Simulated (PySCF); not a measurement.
## Computed properties of C2H6O2, SMILES OCCO

C₂H₆O₂, SMILES OCCO. Geometry optimised at B3LYP-D3(BJ)/def2-SVP. Other conformers were not sampled. All values are computed for the isolated molecule unless a solvent is named; none is compared with measurement here.

**Structure.** All 24 harmonic modes at B3LYP-D3(BJ)/def2-SVP (PySCF) are real, so it is a minimum. With heavy atoms numbered as in [OH:1][CH2:2][CH2:3][OH:4], the shortest bond between them is C3–O4 at 1.406 Å and the longest C2–C3 at 1.519 Å.

**Vibrations.** The strongest infrared lines (harmonic, unscaled, degenerate partners summed) lie at 489 cm⁻¹ (131 km/mol, H 87 %, O 11 %), 276 cm⁻¹ (109 km/mol, H 89 %, O 11 %), 3027 cm⁻¹ (79 km/mol, H 90 %, C 10 %). The softest mode is at 179 cm⁻¹ and the zero-point energy is 53.7 kcal/mol.

**Electronic structure.** r2SCAN/def2-TZVP (PySCF) places the frontier levels at -6.39 and 0.68 eV, a gap of 7.07 eV, and gives a dipole moment of 2.52 D and a mean polarisability of 35.3 bohr³. PBE/def2-TZVP (PySCF) at the same geometry gives -6.04 and -0.11 eV, so its gap is 1.14 eV narrower. An orbital gap is neither the optical nor the fundamental gap.

**Excitations.** TDDFT-ωB97X/def2-SVPD (PySCF) has S1 at 7.58 eV (164 nm, f = 0.004, weak); the most intense of the 10 singlets computed lies at 9.44 eV (f = 0.09). T1 (TDA) is at 7.30 eV. TDDFT-PBE/def2-SVPD (PySCF) puts S1 at 5.76 eV. No vertical singlet excitation falls in the visible range (under 3.1 eV).

**NMR.** GIAO shifts at PBE0/pcSseg-1 (PySCF) (non-relativistic, atoms alike by connectivity averaged): ¹³C at 67.9 ppm against TMS; ¹H from 1.4 to 4.0 ppm against TMS.

**Solvation.** SMD-M06-2X/def2-SVP (PySCF) gives -8.1 kcal/mol in water, -5.4 kcal/mol in cyclohexanone, -3.2 kcal/mol in n-hexane (1 M in both phases, gas-phase geometry); of these solvents water holds the molecule best.
